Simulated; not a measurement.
System: SiHICl, charge 0, doublet. SiHICl (SMILES Cl[SiH]I, doublet).
B3LYP-D3(BJ)/def2-TZVP minimum from the program:
```
Si
H 1 1.4876
Cl 1 2.0659 2 106.85
I 1 2.4570 2 108.07 3 119.89
```
Charge 0, spin multiplicity 2.

Wanted: atomisation energy (electronic, to ground-state atoms), in kcal/mol. Open shells are spin-unrestricted; no spin-orbit coupling. Cores are frozen in correlated methods (noble-gas shells, and filled d and f shells in the p block). Past Kr the def2 sets carry scalar-relativistic core potentials. CBS(X,Y): correlation extrapolated as X^-3, Hartree-Fock from the larger set. A bracket is a step between two methods taken in the basis named. Where a partner has so few electrons that a lower coupled-cluster level is exact, that level stands in. Spin-orbit terms, left out, reach several kcal/mol for Br and I, and more for heavier atoms.

CCSD(T)/CBS(def2-TZVPP,def2-QZVPP) + [CCSDT(Q) - CCSD(T)]/def2-SVP gives 232.3 kcal/mol.

Problem. How far off this value is PBE/def2-TZVPD, in which direction, and how far these levels: r2SCAN/def2-TZVPD, B3LYP/def2-TZVPD, wB97M-V/def2-TZVPD, B2PLYP/def2-TZVPD, CCSD(T)/CBS(def2-TZVPP,def2-QZVPP)?

Solution. PBE gives 234.7 kcal/mol, 2.4 kcal/mol above it. Differences of the others: r2SCAN/def2-TZVPD 4.8; B3LYP/def2-TZVPD -8.2; wB97M-V/def2-TZVPD -2.4; B2PLYP/def2-TZVPD -7.5; CCSD(T)/CBS(def2-TZVPP,def2-QZVPP) -0.5 kcal/mol.
